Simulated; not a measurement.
P+, 14 electrons, occupied as [Ne] 3s2 3p2. All-electron calculation, non-relativistic Kohn-Sham, r2SCAN, spin-polarised, spherical densities, point nucleus; open shells are filled with parallel spins first; meta-GGA in the generalised Kohn-Sham scheme. Program: a radial shooting solver on a logarithmic mesh with Libxc functionals.

Local quantities along the radius. ELF = 1/(1 + alpha^2) is the electron localisation function; alpha = (tau - tau_W)/tau_unif compares the Pauli kinetic energy density with that of the uniform gas (summed over spins).

| r (bohr) | ELF | alpha |
|---|---|---|
| 0.006908 | 1.000 | 0.01048 |
| 0.008852 | 1.000 | 0.01133 |
| 0.01125 | 1.000 | 0.01250 |
| 0.01442 | 1.000 | 0.01422 |
| 0.01833 | 1.000 | 0.01668 |
| 0.02349 | 1.000 | 0.02062 |
| 0.02986 | 0.999 | 0.02682 |
| 0.03827 | 0.999 | 0.03797 |
| 0.04865 | 0.997 | 0.05834 |
| 0.06234 | 0.990 | 0.1023 |
| 0.07925 | 0.961 | 0.2009 |
| 0.1016 | 0.827 | 0.4578 |
| 0.1291 | 0.478 | 1.045 |
| 0.1654 | 0.227 | 1.843 |
| 0.2103 | 0.271 | 1.642 |
| 0.2695 | 0.564 | 0.8801 |
| 0.3426 | 0.792 | 0.5125 |
| 0.4391 | 0.864 | 0.3963 |
| 0.5582 | 0.841 | 0.4347 |
| 0.7096 | 0.614 | 0.7928 |
| 0.9093 | 0.133 | 2.553 |
| 1.156 | 0.131 | 2.575 |
| 1.481 | 0.698 | 0.6581 |
| 1.883 | 0.884 | 0.3622 |
| 2.413 | 0.850 | 0.4204 |
| 3.068 | 0.671 | 0.7008 |
| 3.931 | 0.269 | 1.649 |
| 4.997 | 0.034 | 5.354 |
| 6.404 | 0.001 | 26.65 |

On this mesh the ELF has minima near r = 0.19, 1.0 bohr, which separate the shells, and maxima near 0.50 (0.86), 1.9 (0.88).

The calculation behind this took 0.11 s of wall time on one thread (processor not recorded).
